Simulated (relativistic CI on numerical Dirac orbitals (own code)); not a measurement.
**What each ingredient does to the levels of Md⁵³⁺**

Base calculation: Dirac-Coulomb-Breit CI, KLI orbitals optimised for each configuration, a model potential for QED, unscaled Slater integrals.

CI space (outside the closed core [Ar] 3d10): 4s2.4p6.4d10.4f2, 4s2.4p6.4d9.4f3, 4s2.4p5.4d10.4f3, 4s2.4p6.4d10.4f.5s, 4s2.4p6.4d10.4f.5p, 4s.4p6.4d10.4f3, 4s2.4p6.4d10.5s2, 4s2.4p6.4d9.4f2.5s, 4s2.4p6.4d10.4f.5d, 4s2.4p6.4d10.5s.5p, 4s2.4p6.4d9.4f2.5p, 4s2.4p6.4d10.4f.5f, 4s2.4p6.4d10.4f.5g, 4s2.4p6.4d10.5p.5d, 4s2.4p6.4d10.4f.6s, 4s2.4p5.4d10.4f2.5s, 4s2.4p6.4d10.4f.6p, 4s2.4p6.4d10.4f.6f, 4s.4p6.4d10.4f2.5s, 4s2.4p6.4d10.4f.7p, 4s2.4p6.4d10.4f.7f, 4s2.4p6.4d10.5p2, 4s2.4p6.4d9.5s.5p2, 4s2.4p6.4d10.5s.5d, 4s2.4p6.4d9.5s2.5d, 4p6.4d10.4f4, 4p6.4d9.4f5, 4p5.4d10.4f5, 4p6.4d9.4f4.5s, 4s2.4p6.4d10.5d2, 4s2.4p6.4d9.5s.5d2. Double excitations out of closed p, d and f shells are left out; levels of such configurations are missing from the list, as are those of other unlisted configurations, and high levels can miss mixing partners. These lack a partner that the ground configuration has and come out too high: 4s2.4p6.4d9.4f2.5p, 4s2.4p5.4d10.4f2.5s.

Variants: (1) P86 correlation estimate; (2) only the first 3 configurations; (3) only the first configuration. Shifts of the energy above 4s2.4p6.4d10.4f2 3H_4, in cm⁻¹, for the lowest level and the first level of each name with at least 55 % of one term (blank where a level changes its place among those of its configuration and J or its character, or is not in the variant):

| Level | Base | Δ(1) | Δ(2) | Δ(3) |
| --- | --- | --- | --- | --- |
| 4s2.4p6.4d10.4f2 3H_4 | 0 | 0 | 0 | 0 |
| 4s2.4p6.4d10.4f2 3F_2 | 44364 | +1 | +92 | +1939 |
| 4s2.4p6.4d10.4f2 3P_0 | 162533 | +3 | +637 | +3761 |
| 4s2.4p6.4d10.4f2 3H_5 | 201469 | 0 | -79 | -27 |
| 4s2.4p6.4d10.4f2 3F_3 | 227323 | 0 | -38 | +1145 |
| 4s2.4p6.4d10.4f2 1I_6 | 279511 | +1 | +9 | +1385 |
| 4s2.4p6.4d10.4f2 3P_1 | 318227 | +2 | +148 | +4046 |
| 4s2.4p6.4d10.4f2 3H_6 | 433396 | 0 | -82 | +687 |
| 4s2.4p6.4d10.4f2 3F_4 | 436729 | 0 | -64 | +512 |
| 4s2.4p6.4d10.4f2 1S_0 | 626094 | +2 | +1007 | +2721 |
| 4s2.4p6.4d9.4f3 5G°_2 | 2723746 | +1484 | +36 |  |
| 4s2.4p6.4d9.4f3 5D°_0 | 2830033 | +1484 | -386 |  |

At this charge energies of transitions that change n are usually good to better than 1 %, and those within a shell (Δn = 0) to a few per cent.

Ionisation energy from the two ground configurations alone: base 3008.13 eV; P86 correlation estimate 3010.35 eV. The NIST ASD value (theoretical) is 2950 eV.

LS names give the leading component of a level, which can be under half, so a name can repeat, a term be missing and a line seem to break the LS rules.

Time and hardware: 4 timed runs behind this took 0.06 to 9 s of wall time each, on one thread of Arm Neoverse V2. The hosts were shared with other jobs, which can slow a run.
